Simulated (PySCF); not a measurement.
HBN, doublet, at a GFN2-xTB geometry; CCSD/6-31G* (PySCF).

Starting point, a job that works:

PySCF was given this input:
```python
from pyscf import gto, scf, cc

mol = gto.M(
    atom='''
B    -0.000000   -0.000000   -0.578587
N     0.000000    0.000000    0.659477
H    -0.000000   -0.000000   -1.723400
''',
    basis='6-31g*',
    charge=0,
    spin=1,
    verbose=4,
)

mf = scf.UHF(mol)
mf.kernel()

mycc = cc.CCSD(mf)
mycc.kernel()
print('E(CCSD) = %.10f' % mycc.e_tot)
```

It converges to -79.84534 Eh.

Edit:
```diff
     atom='''
-B    -0.000000   -0.000000   -0.578587
-N     0.000000    0.000000    0.659477
-H    -0.000000   -0.000000   -1.723400
+B    -0.00000000   -0.00000000   -0.57858715
+N     0.00000000    0.00000000
+H    -0.00000000   -0.00000000   -1.72340024
 ''',
```

### Question
Predict the outcome of the edited job.

### Answer
The z coordinate of atom 2 was lost. The program stops before any SCF cycle: `ValueError: Coordinates error in N     0.00000000    0.00000000`.

Edit:
```diff
 mycc = cc.CCSD(mf)
+mycc.max_cycle = 3
 mycc.kernel()
```

### Question
What happens when this is run?

### Answer
mycc.max_cycle is too small. The run doesn't converge: `UCCSD not converged`.

Edit:
```diff
 mf = scf.UHF(mol)
+mf.max_cycle = 2
 mf.kernel()
```

### Question
What happens when this is run?

### Answer
max_cycle is too small for the SCF. The SCF doesn't converge (`SCF not converged.`), but the job carries on: CCSD runs on the unconverged orbitals, converges, and gives -79.84491 Eh instead of -79.84534 Eh.

Edit:
```diff
     atom='''
-B    -0.000000   -0.000000   -0.578587
-N     0.000000    0.000000    0.659477
-H    -0.000000   -0.000000   -1.723400
+B    -0.00000000   -0.00000000   -0.57858715
+N     0.00000000    0.00000000    0.65947657
 ''',
```

### Question
What happens when this is run?

### Answer
The line of atom 3 (H) was lost. The program stops before any SCF cycle: `RuntimeError: Electron number 12 and spin 1 are not consistent`.
